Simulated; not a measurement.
Values are calculated unless marked as measured or tabulated.
No V, configuration [Hg] 5f12 6p5.75 7p0.25 (fractional occupations, a model configuration).

Level of theory: scalar-relativistic Kohn-Sham, TASK exchange with Perdew-Wang LDA correlation, spin-polarised, spherical densities, finite nucleus; open shells are filled with parallel spins first (spin-orbit coupling, left out, can overturn this in heavy ions); meta-GGA in the generalised Kohn-Sham scheme; Fermi nuclear charge, rms radius 5.9 fm (estimated from 0.836 A^(1/3) + 0.57 fm) (a radial shooting solver on a logarithmic mesh with Libxc functionals).

Energy parts (hartree):
part                       energy
total                 -36540.1399
kinetic                45160.9478
electron-nucleus      -94360.7100
Hartree                13225.0641
exchange-correlation    -565.4418

Orbitals (lengths in bohr, moments of r in powers of bohr; <r^-3> diverges for s and p1/2; r(max) is where P^2 peaks):
orbital  occ.  eigenvalue (hartree)      <r^2>    r(max)  <r^-3>
1s up       1             -5518.625  0.0001928  0.006633       -
1s down     1             -5518.624  0.0001928  0.006633       -
2s up       1             -1078.591   0.002840   0.04084       -
2s down     1             -1078.591   0.002840   0.04084       -
2p up       3             -859.0212   0.002709   0.03612   74700
2p down     3             -859.0199   0.002709   0.03612   74700
3s up       1             -283.0618    0.01826    0.1166       -
3s down     1             -283.0437    0.01826    0.1166       -
3p up       3             -223.3834    0.02054    0.1221   18920
3p down     3             -223.3637    0.02054    0.1221   18920
3d up       5             -179.5561    0.01730    0.1004    1884
3d down     5             -179.5400    0.01730    0.1004    1884
4s up       1             -77.93846    0.08253    0.2586       -
4s down     1             -77.92687    0.08254    0.2586       -
4p up       3             -58.46615    0.09950    0.2816    5269
4p down     3             -58.45675    0.09950    0.2816    5268
4d up       5             -41.69726     0.1074    0.2840   488.1
4d down     5             -41.68615     0.1074    0.2840   488.0
4f up       7             -24.93973     0.1007    0.2421   112.8
4f down     7             -24.92107     0.1006    0.2422   112.8
5s up       1             -19.63241     0.3347    0.5247       -
5s down     1             -19.58555     0.3343    0.5244       -
5p up       3             -13.33169     0.4350    0.5893    1383
5p down     3             -13.27126     0.4343    0.5889    1387
5d up       5              -7.48607     0.5809    0.6547   108.8
5d down     5              -7.41444     0.5804    0.6540   109.1
6s up       1              -4.29403      1.548     1.087       -
6s down     1              -4.23262      1.563     1.089       -
6p up       3              -2.70700      2.302     1.307   246.4
6p down  2.75              -2.66138      2.337     1.312   241.4
5f up       7              -2.09329      1.099    0.7738   14.89
5f down     5              -2.01623      1.112    0.7729   14.84
7p up    0.25              -0.88338      13.91     3.347   32.97

The highest occupied level is 7p up at -24.038 eV. Summed over all electrons, <r^2> = 45.86 bohr^2, which gives a Langevin (diamagnetic) susceptibility term of -36.3 x 10^-6 cm^3/mol. The spin density at the nucleus is -17.79 e/bohr^3 (1s -5.15, 2s -2.23, 3s -20.24, 4s 21.03, 5s -56.58, 6s 45.37). Spin moment in Bohr magnetons: 2.5. The electron density at the nucleus is 1.647e+07 e/bohr^3 (large components only). The density falls to 0.001 e/bohr^3 at r = 3.36 bohr.

Empty levels of this run are not shown, since the potential may be unsettled where no density lies.

Time and hardware: the run behind this needed 0.43 s of wall time on one thread (processor not recorded).
